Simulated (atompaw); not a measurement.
**Pseudopotential generation for indium: PAW (atompaw), PBE, scalar-relativistic.**

indium (In), PAW, made with atompaw 4.2.0.5 (PBE, scalar-relativistic). Core [Kr] 4d10, reference 5s2 5p1. Waves: 5s (bound); 5s channel at 2.2 Ry; 5p (bound); 5p channel at 0.55 Ry; 5d channel at 0.25 Ry; 5d channel at 3 Ry. Local part: troulliermartins scheme with l = 3 at 0 Ry, radius 2.70 bohr. Core correction: smooth core density matched at 2.75 bohr. Augmentation charge: gaussian compensation charge, radius 2.30 bohr; PAW radius 3.00 bohr; waves and projectors: bloechl.

All-electron outer shells of the reference configuration (PBE, scalar-relativistic, ld1.x):

```
shell  level (eV)  outermost node (bohr)  outermost maximum (bohr)
   4p      -78.13                   0.42                      0.82
   4d      -18.62                   0.40                      0.94
   5s       -8.21                   1.02                      2.16
   5p       -2.52                   1.14                      2.85
```

Is a potential produced?

No. atompaw 4.2.0.5 stopped with "atompaw: terminating projector 1000": the iteration for the Blöchl projector did not settle.

Time and hardware: the atompaw run behind this lasted 3.7 s of wall time on one thread (processor not recorded).
